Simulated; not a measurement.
Relaxation of C2H8ClIn (12 atoms, charge 0, multiplicity 1), to a largest force component of 0.03 eV/Å in at most 50 steps.

Computed with an electronic-structure code, RKS PBE0-D4/def2-SVP.

```xyz
12
Properties=species:S:1:pos:R:3:forces:R:3
In 0.024 0.771 -0.507 0.00 -0.05 0.15
Cl -0.020 0.173 3.079 0.03 0.77 -0.69
C 1.925 0.005 -1.196 0.00 0.02 -0.01
H 1.910 -1.095 -1.217 0.00 0.00 0.00
H 2.109 0.360 -2.222 0.01 0.00 0.01
H 2.752 0.343 -0.555 0.00 0.00 0.00
C -1.896 0.028 -1.168 -0.01 0.02 -0.03
H -2.074 -0.965 -0.727 0.00 0.00 0.01
H -2.712 0.699 -0.868 0.00 -0.01 0.00
H -1.905 -0.084 -2.263 0.00 0.00 0.01
H 0.043 2.118 0.642 0.00 -0.02 0.06
H 0.016 1.249 2.283 -0.03 -0.72 0.49
```

Q: Where does it end, and by what steps?

A: It converged. After 10 steps the energy has fallen by 0.074 eV; Cl2 moved furthest, 0.63 Å.

```tsv
step	energy less start (eV)	largest force component (eV/Å)	accepted
0	0.0000	0.772	yes
1	-0.0398	0.227	yes
2	-0.0441	0.146	yes
3	-0.0509	0.133	yes
4	-0.0604	0.305	yes
5	-0.0646	0.327	yes
6	-0.0694	0.116	yes
7	-0.0707	0.094	yes
8	-0.0701	0.268	no
9	-0.0730	0.118	yes
10	-0.0738	0.016	yes
```

```xyz
12
Properties=species:S:1:pos:R:3
In 0.019 0.791 -0.449
Cl 0.020 -0.086 2.503
C 1.934 0.035 -1.111
H 1.951 -1.063 -1.047
H 2.105 0.315 -2.162
H 2.753 0.443 -0.502
C -1.911 0.052 -1.090
H -2.150 -0.859 -0.519
H -2.700 0.794 -0.908
H -1.899 -0.209 -2.158
H 0.030 2.225 0.608
H 0.019 1.164 2.114
```

Whether the end is a true minimum wasn't checked by a vibrational analysis.

Time of the run: 24 s on 4 threads of Arm Neoverse V1 (shared host), peak memory 0.28 GiB.
